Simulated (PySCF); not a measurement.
## Removing an electron from (H2Ga-mu-TeMe)2

Compound: (H2Ga-mu-TeMe)2, C2H10Ga2Te2.
Cartesian coordinates in Å at the PBE0-D3(BJ)/def2-SVP level; atoms count from 1:
```
atom  x, y, z in Å
Ga1   -0.903   -1.406    1.476
H2    -1.938   -2.567    1.660
H3     0.031   -0.751    2.558
Te4    0.721   -2.112   -0.568
C5     2.171   -0.533   -0.260
Ga6   -1.079   -0.560   -1.858
H7    -0.240    0.550   -2.589
H8    -2.162   -1.518   -2.459
Te9   -2.196    0.647    0.287
C10   -0.606    2.088    0.577
H11    3.171   -0.971   -0.362
H12    2.042   -0.119    0.748
H13    2.017    0.243   -1.020
H14   -1.069    3.057    0.797
H15    0.016    1.765    1.421
H16   -0.010    2.153   -0.342
```

Level: wB97X-D/def2-SVPD (PySCF). Frontier orbitals with their largest atomic shares (Löwdin; up to four atoms above 4 %):

| orbital | ε (eV) | main atoms |
| --- | --- | --- |
| HOMO−3 | -10.02 | Te9 25 %, Te4 25 %, Ga1 14 %, Ga6 14 % |
| HOMO−2 | -9.40 | Te9 32 %, Te4 31 %, Ga6 12 %, Ga1 12 % |
| HOMO−1 | -8.49 | Te4 26 %, Te9 25 %, Ga6 13 %, Ga1 13 % |
| HOMO | -8.44 | ? |
| LUMO | 0.48 | Te9 25 %, Te4 25 %, Ga6 15 %, Ga1 15 % |
| LUMO+1 | 0.67 | Te9 31 %, Te4 30 %, C10 8 %, C5 8 % |
| LUMO+2 | 0.87 | Te4 28 %, Te9 27 %, Ga6 12 %, Ga1 12 % |

Problem. What vertical ionisation energy does ΔSCF give, and how far is −ε(HOMO) from it?

Solution. ΔSCF: 8.46 eV (816 kJ/mol; threshold wavelength 147 nm); ⟨S²⟩ of the doublet left behind is 0.764, against 0.75 for a pure doublet. −ε(HOMO) is 8.44 eV, 0.02 eV below it. For the exact functional −ε(HOMO) would equal the first vertical ionisation energy; wB97X-D (range-separated hybrid) comes within 0.02 eV of that here.

Problem. On which atoms does the HOMO lie?

Solution. Te4 (tellurium bonded to C and 2 Ga) 38 %, Te9 (tellurium bonded to C and 2 Ga) 38 %, Ga1 (gallium bonded to 2 Te and 2 H) 6 %, Ga6 (gallium bonded to 2 Te and 2 H) 6 %, so no atom holds as much as 40 %. The HOMO−1 lies 0.05 eV lower.

Problem. How many of the 15 lowest singlet excitations (vertical TDDFT, same level) lie below the ionisation energy?

Solution. All 15; they run from 4.92 to 6.71 eV.

Problem. What total energies stand behind the ΔSCF value?

Solution. E(N) = -4467.74064 Eh and E(N − 1) = -4467.42970 Eh at the same geometry, 0.31094 Eh apart.

Problem. What kinetic energy would electrons from this vertical process carry with Lyman-α light (10.199 eV)?

Solution. 10.20 − 8.46 = 1.74 eV.

Isolated species at its PBE0-D3(BJ)/def2-SVP geometry (one conformer only). Atoms past krypton carry effective core potentials; spin–orbit coupling is left out. The calculation is non-relativistic apart from the core potentials, for gallium too.

The pairwise dispersion term of wB97X-D wasn't added to the energies; at a given geometry it leaves orbitals and properties as they are.

The TDDFT wB97X-D/def2-SVPD run behind this (16 atoms in its input) took 16 min (wall time) on one thread of Intel Xeon at 2.5 GHz, with a peak memory of 1.6 GiB. The host was shared with other jobs, which can slow a run.
